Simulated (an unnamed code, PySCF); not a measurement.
This unnamed-code input computes a CCSD(T)/cc-pVDZ energy:

Unnamed-code input:
```yaml
crystal:
  periodic: [false, false, false]
  atoms:
    - {symbol: O, position_ang: [-0.07521364, -0.05299048, -0.00808962]}
    - {symbol: B, position_ang: [-1.19026898, -0.82928451, -0.07769097]}
    - {symbol: H, position_ang: [-1.64039282, -0.92466256, 1.07404885]}
    - {symbol: B, position_ang: [1.02759830, 0.68983513, -0.07425823]}
    - {symbol: H, position_ang: [0.94226991, 1.87802378, -0.28278872]}
    - {symbol: H, position_ang: [2.11318549, 0.16780952, 0.03320287]}
basis:
  gaussian:
    orbitals: cc-pVDZ
total_charge: -1
magnetization: {spin_polarized: false}
correlation: {method: ccsd_t, electrons: outside_noble_gas}
```

Question: Write the same calculation for PySCF and say what it gives.

Answer: 
```python
from pyscf import gto, scf, mp, cc as ccmod

mol = gto.M(
    atom='''
    O    -0.07521364   -0.05299048   -0.00808962
    B    -1.19026898   -0.82928451   -0.07769097
    H    -1.64039282   -0.92466256    1.07404885
    B     1.02759830    0.68983513   -0.07425823
    H     0.94226991    1.87802378   -0.28278872
    H     2.11318549    0.16780952    0.03320287
    ''',
    basis='cc-pvdz',
    charge=-1,
    spin=0,
    verbose=4,
)

mf = scf.RHF(mol)
mf.conv_tol = 1e-10
mf.max_cycle = 100
mf.kernel()
mp2 = mp.MP2(mf, frozen=3).run()
cc = ccmod.CCSD(mf, frozen=3)
cc.max_cycle = 100
cc.kernel()
et = cc.ccsd_t()
print(f'E(CCSD(T)) = {cc.e_tot + et:.9f}')
```
It gives -126.34407 Eh, and the unnamed code -126.34407 Eh, a difference of 0.00 mEh, from the treatment of integrals.
